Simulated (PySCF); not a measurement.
## How methods differ on the ionisation energy of Lr⁹⁰⁺

Lr⁹⁰⁺ [Ne] 3s2 3p1 [3p1/2^1, M_J = 1/2] → Lr⁹¹⁺ [Ne] 3s2, as a difference of total energies. All numbers are calculated (PySCF 2.14, the two-component X2C-1e Hamiltonian, in an even-tempered Gaussian basis (17 s from 42 bohr⁻², ratio 2.4; 15 p from 54 bohr⁻², ratio 2.4; 4 d from 170 bohr⁻², ratio 2.6; 4 f from 260 bohr⁻², ratio 2.6)). Correlated levels: 1s2 frozen; the 50 highest virtual spinors dropped. "Screened" scales the spin-orbit matrix elements by Boettger's factors to mimic the two-electron term; Breit and QED terms are absent.

```json
{"method": "GHF (spin-free)", "ionisation energy (eV)": "14157.9"}
{"method": "GMP2 (spin-free)", "ionisation energy (eV)": "14158.8"}
{"method": "GHF (screened spin-orbit)", "ionisation energy (eV)": "15598.5"}
{"method": "GMP2 (screened spin-orbit)", "ionisation energy (eV)": "15598.1"}
```

Breit and QED terms and the two-electron picture change are absent.

The spin-free rows lack the spin-orbit shift.

For comparison: 15600 ± 300 eV (theoretical estimate listed by NIST; NIST Atomic Spectra Database, ionization energies).
